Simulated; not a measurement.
Consider the ligand exchange at the Si–Se bond: `C[SiH](O)[SeH]` + HI → `C[SiH](O)I` + H₂Se.

Gas-phase electronic energies from the program, PBE0-D4/def2-TZVP geometries. CBS: MP2 limit from def2 TZ/QZ plus the TZ coupled-cluster correction, frozen cores. DFT in def2-TZVPP. B3LYP here is the variant with VWN-RPA as its local correlation; programs differ in this. def2 core potentials past Kr. For I, Se outer-core shells are correlated without core-valence functions, which leaves a few kJ/mol of doubt a bond. Scalar relativity is left out up to krypton. One conformer a species, not always the lowest.

```csv
level,ΔE (kJ/mol)
ωB97X-V,-22.6
ωB97M-V,-22.7
PBE,-21.0
r2SCAN,-22.5
B3LYP,-22.0
CCSD/def2-TZVPP,-19.7
SCS-MP2/def2-QZVPP,-25.5
HF/CBS(def2),-27.6
```

Question: What does CCSD(T)/CBS give? (Estimate.)

Answer: Computed: -23.7 kJ/mol. The listed levels differ from it by 1.1, 1.0, 2.7, 1.2, 1.7, 4.0, -1.8, -3.9 kJ/mol.

Largest T1 diagnostic among the species: 0.010.

CCSD(T)/CBS has its own doubt, a few kJ/mol and more with outer-core shells, so smaller differences from it don't rank the levels.

Wall times of runs on species here (2 to 10 atoms): PBE0-D4/def2-TZVPP single point (4 runs), 0.35 to 2.7 s each; CCSD(T)/def2-TZVPP single point (4 runs), 0.8 s to 2.5 min each. They ran on 2 to 4 threads of various AMD EPYC, Arm Neoverse and Intel Xeon processors (where recorded). Some hosts were shared, so the times are rough. The program was a development build.
